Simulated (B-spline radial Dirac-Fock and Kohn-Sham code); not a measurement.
What relativity does to the binding energies of Mt¹⁷⁺

System: meitnerium as Mt¹⁷⁺ in the configuration [Rn] 5f6 (tabulated as the ground configuration, which this calculation does not bear out).

Both columns are ΔSCF binding energies of the configuration average from a radial B-spline solver: non-relativistic Hartree-Fock with a point nucleus, and Dirac-Fock with a finite nucleus and the Coulomb interaction alone, averaged over the two j levels with weights 2j+1.

```tsv
shell	Hartree-Fock (eV)	Dirac-Fock (eV)	shift (eV)	shift (%)
1s	143982.7	179071.4	+35088.63	+24.37
2s	26352.3	36392.9	+10040.54	+38.10
2p	25619.2	29141.0	+3521.78	+13.75
3s	7398.2	10046.3	+2648.14	+35.79
3p	7028.0	8052.2	+1024.15	+14.57
3d	6343.2	6304.6	-38.57	-0.61
4s	2373.2	3145.3	+772.07	+32.53
4p	2190.9	2480.3	+289.37	+13.21
4d	1850.9	1832.9	-18.02	-0.97
4f	1373.0	1286.5	-86.50	-6.30
5s	860.3	1083.4	+223.08	+25.93
5p	777.3	853.3	+76.00	+9.78
5d	624.7	612.6	-12.10	-1.94
5f	436.2	410.2	-25.99	-5.96
6s	381.6	449.9	+68.20	+17.87
6p	344.2	366.2	+22.00	+6.39
```

Relativity binds 1s, 2s, 2p, 3s, 3p, 4s, 4p, 5s, 5p, 6s, 6p more strongly, among those listed most of all 2s in relative terms, and 3d, 4d, 4f, 5d, 5f more weakly, because the contracted s and p shells screen the nucleus better.
